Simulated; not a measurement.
**Energy profile**

The step: CH₃BCl₂O ([CH3][O][B]([Cl])[Cl]) + H₂ → BHCl₂ ([Cl][BH][Cl]) + CH₄O ([CH3][OH]) (still joined by a long B–O bond); bonds formed: B1–H7, O2–H6; bonds broken: H6–H7; bonds weakened to dative contacts: B1–O2 (atoms numbered as in the saddle structure below).

```
10
angstrom
B -0.5134 0.1570 1.0541
O 0.4791 -0.4960 0.1103
C 0.3962 -0.3482 -1.3049
Cl -1.1523 -0.9698 2.2812
Cl -1.6757 1.2977 0.3042
H 0.8841 0.4143 0.8851
H 0.4428 0.9174 1.6590
H 0.3481 0.7023 -1.5963
H 1.2861 -0.8135 -1.7252
H -0.4948 -0.8612 -1.6675
```

Electronic energies by CCSD(T) at an estimated basis limit (MP2 extrapolated from triple and quadruple zeta, plus CCSD(T) − MP2 in triple zeta), on PBE0-D4/def2-TZVP structures; CH5BCl2O, singlet; no counterpoise correction. Basis: def2-TZVPP and def2-QZVPP; cores frozen in the correlated methods. Extrapolation: Hartree–Fock as exp(−7.88 √X), correlation as X^−2.97.

**Question.** Give the profile in kcal/mol, counted from the separated reactants. (To be estimated.)

**Answer.** The calculation gives:
```tsv
point	kcal/mol
separated: CH3BCl2O (linked as [CH3][O][B]([Cl])[Cl]; B1, O2, C3, Cl4, Cl5, H8, H9, H10; singlet) + H2 (H6, H7; singlet)	0.00
start structure	-0.90
saddle	46.51
end structure	12.22
separated: BHCl2 (linked as [Cl][BH][Cl]; B1, Cl4, Cl5, H7; singlet) + CH4O (linked as [CH3][OH]; O2, C3, H6, H8, H9, H10; singlet)	27.71
```

The T1 diagnostic stays at or below 0.012.

For scale, one of the runs: CCSD(T)/def2-TZVPP, 247 basis functions, launched by `dft run in.yaml --threads 4 --pin off --events-out ev --progress --plain --max-ram 9574MiB`. Hardware: 4 CPU threads of a Oxide Virtual Turin-like, shared host. Wall time 100 s; peak host memory 5.1 GiB.
